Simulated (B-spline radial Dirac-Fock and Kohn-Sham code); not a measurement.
**Magnetic form factor of the 3d shell of Sg⁸⁷⁺**

System: seaborgium as Sg⁸⁷⁺, configuration 1s2 2s2 2p6 3s2 3p6 3d1 (predicted ground configuration).

These are calculated numbers from a radial atomic solver; the model is Dirac-Fock orbitals of the configuration average with a finite nucleus. ⟨j_K⟩ is the integral of the 3d radial density with the spherical Bessel function j_K(4πsr), s = sin θ/λ.

| s (Å⁻¹) | ⟨j0⟩ | ⟨j2⟩ | ⟨j4⟩ |
| --- | --- | --- | --- |
| 0 | 1.0000 | 0.0000 | 0.0000 |
| 0.06 | 0.9996 | 0.0001 | 0.0000 |
| 0.08 | 0.9994 | 0.0002 | 0.0000 |
| 0.1 | 0.9990 | 0.0004 | 0.0000 |
| 0.12 | 0.9986 | 0.0006 | 0.0000 |
| 0.14 | 0.9981 | 0.0008 | 0.0000 |
| 0.17 | 0.9972 | 0.0011 | 0.0000 |
| 0.21 | 0.9957 | 0.0017 | 0.0000 |
| 0.25 | 0.9939 | 0.0024 | 0.0000 |
| 0.3 | 0.9913 | 0.0035 | 0.0000 |
| 0.37 | 0.9868 | 0.0053 | 0.0000 |
| 0.45 | 0.9805 | 0.0078 | 0.0000 |
| 0.54 | 0.9720 | 0.0111 | 0.0001 |
| 0.66 | 0.9585 | 0.0165 | 0.0001 |
| 0.8 | 0.9396 | 0.0238 | 0.0002 |
| 0.97 | 0.9125 | 0.0343 | 0.0005 |
| 1.17 | 0.8752 | 0.0485 | 0.0010 |
| 1.42 | 0.8217 | 0.0684 | 0.0021 |

Radial moments of the shell: ⟨r²⟩ = 0.01321, ⟨r⁴⟩ = 0.0002904, ⟨r⁶⟩ = 9.571e-06 in powers of bohr.
